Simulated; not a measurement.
A short molecular-dynamics run on InH2(OEt) (C2H7InO).

```yaml
crystal:
  periodic: [false, false, false]
  atoms:
    - {symbol: In, position_ang: [1.084890, 1.631350, -0.976343]}
    - {symbol: H, position_ang: [2.677565, 2.209953, -1.218008]}
    - {symbol: H, position_ang: [-0.471287, 2.159816, -1.472797]}
    - {symbol: O, position_ang: [1.244977, -0.024983, 0.148531]}
    - {symbol: C, position_ang: [0.288857, -0.914131, 0.650367]}
    - {symbol: C, position_ang: [-1.151412, -0.605009, 0.275448]}
    - {symbol: H, position_ang: [0.537749, -1.939291, 0.303033]}
    - {symbol: H, position_ang: [0.372805, -0.943784, 1.757520]}
    - {symbol: H, position_ang: [-1.840872, -1.350844, 0.704078]}
    - {symbol: H, position_ang: [-1.455981, 0.388257, 0.648150]}
    - {symbol: H, position_ang: [-1.287279, -0.611333, -0.819990]}
basis:
  gaussian: {orbitals: def2-SVP}
hamiltonian: {xc: {name: PBE}, dispersion: d3bj}
md: {timestep: 1 fs, n_steps: 15, ensemble: nve, temperature: 500, initial_velocities: maxwell_boltzmann, seed: 300}
scf: {omitted_lower_state_checks: [starts]}
```

```sh
$ dft run in.yaml --threads 4 --pin off --events-out ev --progress --plain --max-ram 3916MiB
```

| step | time (fs) | potential energy (eV) | kinetic (eV) | T (K) | conserved (eV) |
| --- | --- | --- | --- | --- | --- |
| 0 | 0.0 | -9400.0211 | 0.5817 | 500 | -9399.4395 |
| 1 | 1.0 | -9399.9470 | 0.5156 | 443 | -9399.4314 |
| 2 | 2.0 | -9399.7834 | 0.3629 | 312 | -9399.4205 |
| 3 | 3.0 | -9399.6906 | 0.2735 | 235 | -9399.4171 |
| 4 | 4.0 | -9399.7237 | 0.3026 | 260 | -9399.4210 |
| 5 | 5.0 | -9399.8247 | 0.3974 | 342 | -9399.4273 |
| 6 | 6.0 | -9399.8929 | 0.4590 | 395 | -9399.4339 |
| 7 | 7.0 | -9399.8346 | 0.4001 | 344 | -9399.4345 |
| 8 | 8.0 | -9399.6650 | 0.2438 | 210 | -9399.4212 |
| 9 | 9.0 | -9399.5859 | 0.1740 | 150 | -9399.4119 |
| 10 | 10.0 | -9399.7203 | 0.2944 | 253 | -9399.4260 |
| 11 | 11.0 | -9399.8753 | 0.4370 | 376 | -9399.4382 |
| 12 | 12.0 | -9399.8603 | 0.4261 | 366 | -9399.4342 |
| 13 | 13.0 | -9399.7176 | 0.2943 | 253 | -9399.4232 |
| 14 | 14.0 | -9399.6053 | 0.1885 | 162 | -9399.4168 |
| 15 | 15.0 | -9399.6207 | 0.2016 | 173 | -9399.4191 |

Velocities are drawn at the set temperature; a run this short doesn't reach equilibrium.

In the def2 sets In takes a core potential; there is no spin–orbit coupling.

Frames (Å, forces in eV/Å):

```xyz
11
time=0.0 fs
In    1.085    1.631   -0.976   -0.052    0.210   -0.146
H     2.678    2.210   -1.218    0.164    0.043   -0.013
H    -0.471    2.160   -1.473   -0.168    0.050   -0.049
O     1.245   -0.025    0.149    0.278   -0.198    0.160
C     0.289   -0.914    0.650   -0.103    0.159   -0.119
C    -1.151   -0.605    0.275    0.082   -0.059    0.050
H     0.538   -1.939    0.303    0.055   -0.234   -0.063
H     0.373   -0.944    1.758    0.020   -0.022    0.246
H    -1.841   -1.351    0.704   -0.160   -0.158    0.090
H    -1.456    0.388    0.648   -0.075    0.209    0.076
H    -1.287   -0.611   -0.820   -0.040   -0.001   -0.231
11
time=1.0 fs
In    1.084    1.632   -0.977   -0.048    0.176   -0.108
H     2.684    2.197   -1.220    0.136    0.035   -0.016
H    -0.471    2.189   -1.454   -0.134    0.034   -0.044
O     1.250   -0.026    0.153    0.165   -0.331    0.094
C     0.288   -0.921    0.652   -0.086    0.336   -1.029
C    -1.148   -0.605    0.272   -0.637    0.814   -0.523
H     0.542   -1.955    0.336    0.053   -0.185   -0.204
H     0.370   -0.931    1.727    0.052   -0.024    1.348
H    -1.864   -1.343    0.709    0.140    0.121   -0.095
H    -1.450    0.437    0.670    0.271   -1.062   -0.515
H    -1.289   -0.618   -0.869    0.087    0.085    1.094
11
time=2.0 fs
In    1.083    1.632   -0.977   -0.043    0.158   -0.078
H     2.692    2.185   -1.222    0.090    0.023   -0.018
H    -0.472    2.218   -1.436   -0.079    0.008   -0.033
O     1.255   -0.026    0.157    0.048   -0.461    0.029
C     0.288   -0.927    0.653   -0.024    0.405   -1.615
C    -1.146   -0.604    0.269   -1.088    1.228   -0.804
H     0.546   -1.973    0.367    0.030   -0.051   -0.301
H     0.368   -0.919    1.709    0.054   -0.004    2.077
H    -1.885   -1.333    0.713    0.411    0.343   -0.254
H    -1.441    0.475    0.686    0.442   -1.804   -0.888
H    -1.289   -0.623   -0.907    0.159    0.154    1.885
11
time=3.0 fs
In    1.082    1.632   -0.978   -0.034    0.150   -0.052
H     2.701    2.173   -1.224    0.033    0.009   -0.019
H    -0.474    2.247   -1.419   -0.013   -0.025   -0.019
O     1.261   -0.028    0.162   -0.075   -0.581   -0.037
C     0.287   -0.933    0.652    0.105    0.418   -1.397
C    -1.144   -0.602    0.265   -1.261    1.334   -0.861
H     0.550   -1.991    0.396   -0.006    0.137   -0.360
H     0.366   -0.906    1.711   -0.002    0.000    1.965
H    -1.903   -1.321    0.715    0.590    0.451   -0.347
H    -1.428    0.495    0.695    0.482   -2.098   -1.070
H    -1.288   -0.627   -0.928    0.181    0.204    2.199
11
time=4.0 fs
In    1.081    1.632   -0.978   -0.017    0.148   -0.026
H     2.710    2.162   -1.226   -0.029   -0.004   -0.020
H    -0.476    2.276   -1.401    0.055   -0.063   -0.005
O     1.266   -0.029    0.166   -0.202   -0.687   -0.102
C     0.287   -0.939    0.650    0.272    0.448   -0.455
C    -1.144   -0.600    0.260   -1.163    1.236   -0.749
H     0.555   -2.008    0.421   -0.042    0.331   -0.395
H     0.364   -0.894    1.732   -0.100   -0.046    1.103
H    -1.915   -1.304    0.714    0.641    0.425   -0.357
H    -1.411    0.496    0.693    0.424   -2.019   -1.090
H    -1.285   -0.629   -0.927    0.161    0.232    2.097
11
time=5.0 fs
In    1.080    1.633   -0.979    0.009    0.145    0.004
H     2.719    2.150   -1.229   -0.090   -0.016   -0.021
H    -0.477    2.305   -1.384    0.117   -0.104    0.009
O     1.271   -0.031    0.170   -0.327   -0.770   -0.161
C     0.286   -0.944    0.648    0.411    0.531    0.677
C    -1.144   -0.596    0.255   -0.791    0.910   -0.464
H     0.559   -2.022    0.442   -0.068    0.482   -0.417
H     0.361   -0.882    1.764   -0.191   -0.135    0.027
H    -1.921   -1.283    0.709    0.553    0.268   -0.278
H    -1.389    0.478    0.680    0.279   -1.545   -0.938
H    -1.281   -0.629   -0.907    0.098    0.232    1.562
11
time=6.0 fs
In    1.080    1.633   -0.979    0.041    0.135    0.043
H     2.727    2.138   -1.232   -0.142   -0.024   -0.024
H    -0.478    2.333   -1.366    0.168   -0.143    0.019
O     1.276   -0.033    0.174   -0.440   -0.820   -0.215
C     0.286   -0.949    0.647    0.474    0.668    1.575
C    -1.145   -0.591    0.249   -0.147    0.231    0.038
H     0.563   -2.031    0.459   -0.075    0.553   -0.435
H     0.357   -0.871    1.796   -0.244   -0.230   -0.837
H    -1.921   -1.260    0.701    0.335    0.008   -0.120
H    -1.365    0.444    0.659    0.041   -0.574   -0.567
H    -1.276   -0.626   -0.871   -0.011    0.196    0.523
11
time=7.0 fs
In    1.079    1.633   -0.979    0.078    0.112    0.092
H     2.733    2.126   -1.235   -0.182   -0.028   -0.029
H    -0.476    2.359   -1.348    0.202   -0.178    0.024
O     1.280   -0.036    0.179   -0.529   -0.832   -0.265
C     0.287   -0.953    0.646    0.448    0.852    2.106
C    -1.146   -0.587    0.244    0.697   -0.890    0.739
H     0.565   -2.035    0.472   -0.063    0.520   -0.452
H     0.350   -0.863    1.819   -0.253   -0.305   -1.354
H    -1.918   -1.236    0.692    0.033   -0.301    0.087
H    -1.341    0.406    0.632   -0.272    0.929    0.034
H    -1.271   -0.622   -0.830   -0.158    0.120   -0.982
11
time=8.0 fs
In    1.078    1.633   -0.980    0.113    0.072    0.151
H     2.738    2.113   -1.238   -0.204   -0.029   -0.035
H    -0.473    2.383   -1.330    0.219   -0.204    0.025
O     1.285   -0.039    0.182   -0.589   -0.799   -0.310
C     0.288   -0.957    0.648    0.349    1.069    2.283
C    -1.147   -0.583    0.239    1.501   -2.146    1.395
H     0.567   -2.033    0.480   -0.034    0.388   -0.471
H     0.340   -0.857    1.830   -0.228   -0.346   -1.536
H    -1.915   -1.215    0.685   -0.269   -0.573    0.287
H    -1.319    0.376    0.605   -0.563    2.547    0.686
H    -1.267   -0.616   -0.799   -0.295    0.022   -2.475
11
time=9.0 fs
In    1.077    1.634   -0.980    0.144    0.016    0.221
H     2.741    2.100   -1.242   -0.208   -0.026   -0.044
H    -0.468    2.406   -1.312    0.217   -0.220    0.019
O     1.289   -0.043    0.186   -0.616   -0.727   -0.348
C     0.289   -0.960    0.651    0.207    1.282    2.128
C    -1.146   -0.580    0.235    1.887   -2.632    1.553
H     0.569   -2.028    0.484    0.004    0.184   -0.487
H     0.329   -0.855    1.826   -0.176   -0.349   -1.404
H    -1.915   -1.200    0.679   -0.466   -0.716    0.412
H    -1.302    0.370    0.585   -0.666    3.235    0.970
H    -1.266   -0.611   -0.792   -0.326   -0.047   -3.019
11
time=10.0 fs
In    1.076    1.634   -0.981    0.169   -0.057    0.298
H     2.742    2.087   -1.246   -0.193   -0.021   -0.054
H    -0.460    2.426   -1.294    0.197   -0.224    0.008
O     1.292   -0.047    0.190   -0.615   -0.620   -0.375
C     0.290   -0.961    0.656    0.057    1.432    1.621
C    -1.144   -0.580    0.232    1.667   -1.793    1.025
H     0.571   -2.022    0.484    0.036   -0.032   -0.494
H     0.316   -0.856    1.809   -0.104   -0.310   -0.942
H    -1.919   -1.192    0.678   -0.474   -0.671    0.407
H    -1.292    0.395    0.575   -0.531    2.361    0.676
H    -1.269   -0.605   -0.813   -0.208   -0.065   -2.170
11
time=11.0 fs
In    1.075    1.634   -0.981    0.189   -0.141    0.379
H     2.741    2.074   -1.250   -0.161   -0.014   -0.066
H    -0.451    2.444   -1.275    0.159   -0.215   -0.008
O     1.296   -0.052    0.193   -0.595   -0.491   -0.387
C     0.291   -0.962    0.662   -0.066    1.457    0.725
C    -1.140   -0.581    0.230    1.049   -0.325    0.174
H     0.573   -2.015    0.479    0.044   -0.189   -0.476
H     0.301   -0.860    1.783   -0.026   -0.228   -0.129
H    -1.928   -1.190    0.681   -0.279   -0.449    0.270
H    -1.287    0.443    0.570   -0.303    0.661    0.127
H    -1.273   -0.601   -0.855   -0.013   -0.065   -0.608
11
time=12.0 fs
In    1.074    1.635   -0.981    0.208   -0.233    0.463
H     2.738    2.061   -1.255   -0.114   -0.006   -0.081
H    -0.440    2.460   -1.257    0.105   -0.196   -0.026
O     1.298   -0.057    0.196   -0.568   -0.349   -0.381
C     0.293   -0.961    0.669   -0.132    1.326   -0.478
C    -1.136   -0.583    0.228    0.346    0.867   -0.547
H     0.576   -2.011    0.469    0.016   -0.232   -0.420
H     0.287   -0.866    1.755    0.042   -0.122    0.933
H    -1.939   -1.192    0.686    0.046   -0.133    0.053
H    -1.284    0.498    0.567   -0.116   -0.847   -0.309
H    -1.277   -0.597   -0.903    0.167   -0.073    0.792
11
time=13.0 fs
In    1.073    1.635   -0.982    0.230   -0.327    0.543
H     2.735    2.047   -1.261   -0.058    0.002   -0.096
H    -0.429    2.475   -1.239    0.037   -0.169   -0.045
O     1.301   -0.062    0.199   -0.542   -0.205   -0.361
C     0.294   -0.960    0.675   -0.133    1.080   -1.610
C    -1.131   -0.584    0.226   -0.249    1.533   -0.970
H     0.579   -2.009    0.455   -0.047   -0.154   -0.318
H     0.273   -0.874    1.736    0.089   -0.037    1.869
H    -1.950   -1.196    0.692    0.381    0.171   -0.166
H    -1.283    0.544    0.561    0.000   -1.801   -0.535
H    -1.280   -0.593   -0.943    0.292   -0.094    1.690
11
time=14.0 fs
In    1.073    1.635   -0.982    0.259   -0.417    0.618
H     2.731    2.034   -1.268    0.000    0.010   -0.112
H    -0.416    2.487   -1.221   -0.039   -0.137   -0.062
O     1.303   -0.067    0.201   -0.520   -0.060   -0.337
C     0.295   -0.957    0.681   -0.101    0.810   -2.096
C    -1.127   -0.583    0.223   -0.647    1.800   -1.130
H     0.581   -2.008    0.438   -0.127    0.000   -0.178
H     0.260   -0.882    1.736    0.131   -0.022    2.120
H    -1.957   -1.198    0.696    0.627    0.387   -0.329
H    -1.282    0.573    0.550    0.057   -2.249   -0.596
H    -1.280   -0.591   -0.968    0.360   -0.122    2.101
11
time=15.0 fs
In    1.072    1.635   -0.982    0.297   -0.501    0.685
H     2.727    2.020   -1.276    0.055    0.017   -0.127
H    -0.405    2.499   -1.204   -0.117   -0.103   -0.076
O     1.305   -0.073    0.204   -0.499    0.085   -0.318
C     0.296   -0.954    0.684   -0.091    0.573   -1.715
C    -1.123   -0.581    0.219   -0.811    1.801   -1.081
H     0.582   -2.007    0.419   -0.201    0.163   -0.022
H     0.248   -0.890    1.755    0.192   -0.070    1.496
H    -1.958   -1.196    0.697    0.730    0.480   -0.402
H    -1.281    0.580    0.533    0.067   -2.289   -0.537
H    -1.277   -0.590   -0.972    0.377   -0.156    2.097
```

It took 16 s on 4 threads of Arm Neoverse V2 on a shared host.
